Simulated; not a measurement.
Reactions of CH5BO (`CBO`).

Isolated molecules relaxed with PBE0-D4/def2-TZVP; ΔE leaves out vibrations. CCSD(T)/CBS adds triple-zeta CCSD(T) − MP2 to the extrapolated MP2 energy (def2 sets, frozen cores). This one scheme is used for every species, atoms too. DFT in def2-TZVPP. No spin–orbit coupling; open shells (•) take unrestricted orbitals. Spin–orbit coupling would lower the free atoms: a little for B, C, F, O. Each species was taken in one conformer, which may not be the lowest.

```csv
reaction,PBE0-D4 (eV),CCSD/CBS(def2) (eV)
`CBO` → `[BH]O`• + `[CH3]`•,4.65,4.67
`CBO` + `C=N` → `C=NBC` + H₂O,0.26,0.37
`CBO` + H₂ → `BC` + H₂O,1.34,1.27
`CBO` → H• + `CB[O]`•,4.55,4.86
`CBO` + CH₃OH → `OBCO` + CH₄,-0.05,-0.03
`CBO` + H• → `CB[O]`• + H₂,0.02,0.08
`CBO` → B• + C• + 5 H• + O•,32.22,31.82
`CBO` + `[SiH3]N[SiH3]` → `OBN([SiH3])[SiH3]` + CH₄,-1.12,-1.13
`CBO` + F• → `CB[O]`• + H–F,-1.36,-1.24
`CBO` + `O[SiH2]N[SiH](O)F` → `C[Si@H](O)N[Si@@H](O)F` + `BO`,-0.03,-0.03
```

Problem. Give the CCSD(T)/CBS values in the same order. (An estimate is asked.)

Solution. The program gave: 4.75, 0.35, 1.32, 4.87, -0.04, 0.10, 32.17, -1.15, -1.30, -0.04 eV.

Largest T1 diagnostic: 0.032, for `CB[O]`•, so its coupled-cluster energy is less sure.

Wall-clock times of runs on species here: PBE0-D4/def2-TZVP vibrational analysis (15 runs), 0.15 s to 2.8 min each. They ran on 2 threads of Arm Neoverse V2 or Intel Xeon 6975P-C (where recorded). Some shared hosts; development build.
